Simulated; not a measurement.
Born–Oppenheimer molecular dynamics of CH11BN2Si2 (17 atoms, charge 0, multiplicity 1). It starts from a relaxed structure.

All numbers below come from RKS CAM-B3LYP-D4/STO-3G.

```json
{"ensemble": "NVT, Langevin thermostat", "time step": "0.5 fs", "steps asked": "197", "set temperature": "400 K", "friction": "0.05 /fs", "seed": "373540"}
```

First frame:

```xyz
17
Properties=species:S:1:pos:R:3
C 1.584 -2.027 -0.041
N 1.104 -0.831 -0.794
B 0.184 0.124 -0.399
Si -0.209 1.590 -1.643
Si -0.692 0.001 1.355
N -1.763 1.396 1.574
H 1.053 -2.088 0.918
H 2.667 -1.955 0.154
H 1.391 -2.949 -0.615
H 1.574 -0.773 -1.724
H 0.269 2.854 -1.146
H -1.623 1.730 -1.875
H 0.411 1.376 -2.927
H 0.240 0.034 2.456
H -1.407 -1.253 1.499
H -2.335 1.313 2.445
H -2.466 1.460 0.804
```

How far do the bonds stretch over the last three quarters of this one trajectory? (Pairs bonded in most of those frames.)


```
   bond  mean (Å)  spread (Å)  shortest  longest
  C1–N2     1.496       0.027      1.45     1.54
  C1–H7     1.100       0.031      1.01     1.18
  C1–H8     1.107       0.029      1.04     1.16
  C1–H9     1.107       0.034      1.03     1.18
  N2–B3     1.390       0.032      1.34     1.45
 N2–H10     1.047       0.014      1.01     1.08
 B3–Si4     1.976       0.042      1.90     2.06
 B3–Si5     1.968       0.024      1.92     2.01
Si4–H11     1.442       0.043      1.35     1.52
Si4–H12     1.445       0.035      1.37     1.52
Si4–H13     1.442       0.036      1.37     1.51
 Si5–N6     1.766       0.027      1.73     1.82
Si5–H14     1.454       0.033      1.39     1.52
Si5–H15     1.453       0.023      1.40     1.51
 N6–H16     1.044       0.024      1.00     1.10
 N6–H17     1.044       0.024      1.00     1.11
```

Mean temperature of the second half: 363 K. A run of 0.099 ps of so small a system gives no equilibrium averages. Limits of this set-up: minimal basis.

Time of the run: 23 min on 1 thread of Intel(R) Xeon(R) Platinum 8259CL CPU @ 2.50GHz (Skylake/Cascade Lake) (shared host), peak memory 0.18 GiB.
